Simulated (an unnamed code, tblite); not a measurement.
Isomers of Ge3O8H4 (singlet), found by a short tight-binding search and relaxed with PBE-D4/def2-SVP in the unnamed code.

The xTB rows come from tblite.

B: The restricted singlet is unstable towards broken spin symmetry in Hartree–Fock (as tested in another run); at PBE-D4/def2-TZVP, r2SCAN-D4/def2-TZVP, PBE0-D4/def2-TZVP this wasn't settled.

Other spin states weren't relaxed.

A:

```xyz
15

Ge   -0.9449   -0.4013   -0.6946
Ge    1.8374   -0.5919    0.9892
Ge   -0.0309    2.5072   -0.8270
O     2.3468   -0.7275   -0.6900
O    -0.8193    1.1494   -1.6359
O    -0.0519   -1.7822   -1.0241
O     0.2626    4.0733   -1.2261
O     0.4125    1.7977    0.8213
O    -2.6630   -0.2932   -0.1302
O    -2.8108   -1.3731    0.8469
O     0.1196    0.3576    0.8855
H     2.7269    0.4197    1.7279
H     1.5959   -1.2693   -1.1005
H    -3.3675   -1.9979    0.3316
H     1.3865   -1.8684    1.7260
```

B:

```xyz
15

Ge   -0.199   -2.362   -0.411
Ge   -0.050    0.669   -0.034
Ge    1.822   -1.550    0.908
O     0.491    1.820   -1.310
O     1.415    0.204    0.897
O     1.569   -2.114   -0.820
O    -1.032    3.572   -0.907
O    -0.822    2.464   -1.718
O    -0.981   -0.754   -0.638
O     0.270   -2.418    1.362
O    -1.215    1.607    0.965
H     3.131   -1.824    1.658
H    -1.395    3.135   -0.083
H    -1.983    1.039    1.180
H    -1.022   -3.487   -1.050
```

Question: Estimate their order by electronic energy at PBE0-D4/def2-TZVP, counted from the lowest.

Answer: B (0.0) < A (89.0), in kcal/mol.

Question: Do the other levels pick the same lowest one?

Answer: All that were run do. Energies above each level's lowest (kcal/mol):

```json
{"level": "GFN1-xTB", "A": "35.6", "B": "0.0"}
{"level": "GFN2-xTB", "A": "29.0", "B": "0.0"}
{"level": "PBE-D4/def2-TZVP", "A": "78.1", "B": "0.0"}
{"level": "r2SCAN-D4/def2-TZVP", "A": "87.1", "B": "0.0"}
{"level": "PBE0-D4/def2-TZVP", "A": "89.0", "B": "0.0"}
```
Point groups (tolerance 0.1 Å): A not assigned, B not assigned. Lower isomers may exist.

Wall times with 15 atoms in the input: PBE-D4/def2-TZVP single point in the unnamed code (2 runs), 27 to 32 s each on 4 threads; r2SCAN-D4/def2-TZVP single point in the unnamed code (2 runs), 39 to 43 s each on 4 threads; PBE0-D4/def2-TZVP single point in the unnamed code (2 runs), 70 to 89 s each on 4 threads. They ran on Intel Xeon at 2.5 GHz. The hosts were shared with other jobs. The unnamed code was a development build.
